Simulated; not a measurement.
Calculated with an electronic-structure code (gas phase, PBE0-D4/def2-TZVP geometries, no zero-point term in ΔE). CCSD(T)/CBS is the MP2 limit (def2-TZVPP, def2-QZVPP) plus CCSD(T) − MP2 in def2-TZVPP, frozen cores. DFT in def2-TZVPP. B3LYP here is the variant with VWN-RPA as its local correlation; programs differ in this. For As, Ge outer-core shells are correlated without core-valence functions, which leaves a few kJ/mol of doubt a bond. Scalar relativity is left out up to krypton. One conformer a species, not always the lowest.

`O[AsH][GeH3]` + `NC(=O)S` → `O=C(S)[NH][GeH3]` + `O[AsH2]`  (cleavage of the Ge–As bond)

```
        level  ΔE (kJ/mol)
      BLYP-D4         15.5
       B97M-V          4.8
     BHLYP-D4          8.6
        B3LYP         15.4
      r2SCANh         13.9
    CAM-B3LYP          8.1
CCSD/def2-SVP         -9.3
MP2/CBS(def2)          4.3
```

(1) What does CCSD(T)/CBS give? (Estimate.)

Largest T1 diagnostic among the species: 0.015.

## Answers

(1) Computed: +5.4 kJ/mol. The listed levels differ from it by 10.1, -0.6, 3.2, 10.0, 8.5, 2.7, -14.7, -1.1 kJ/mol.

From PBE to PBE0 (25 % exact exchange), in def2-TZVPP and without D4, ΔE moves by −4.1 kJ/mol. At CCSD(T), def2-SVP lies −15.2 kJ/mol from the extrapolated value and def2-TZVPP −4.2 kJ/mol. Leaving LDA and LC-ωPBE aside and taking each functional with its dispersion term where it has one, the values, not all of them listed here, spread over 16.7 kJ/mol, from B97M-V to PBE-D4. LDA lies −4.1 kJ/mol from PBE without D4.

CCSD(T)/CBS has its own doubt, a few kJ/mol and more with outer-core shells, so smaller differences from it don't rank the levels.

Wall-clock times of runs on species here (5 to 10 atoms): BLYP-D4/def2-TZVPP single point (4 runs), 0.9 to 4.1 s each; BHLYP-D4/def2-TZVPP single point (4 runs), 1.2 to 6 s each; MP2/def2-QZVPP single point (4 runs), 6.5 to 29 s each; PBE0-D4/def2-TZVP vibrational analysis (4 runs), 28 s to 3.6 min each. They ran on 2 to 4 threads of Arm Neoverse V1 or Arm Neoverse V2 (where recorded). Some hosts were shared, so the times are rough. The program was a development build.
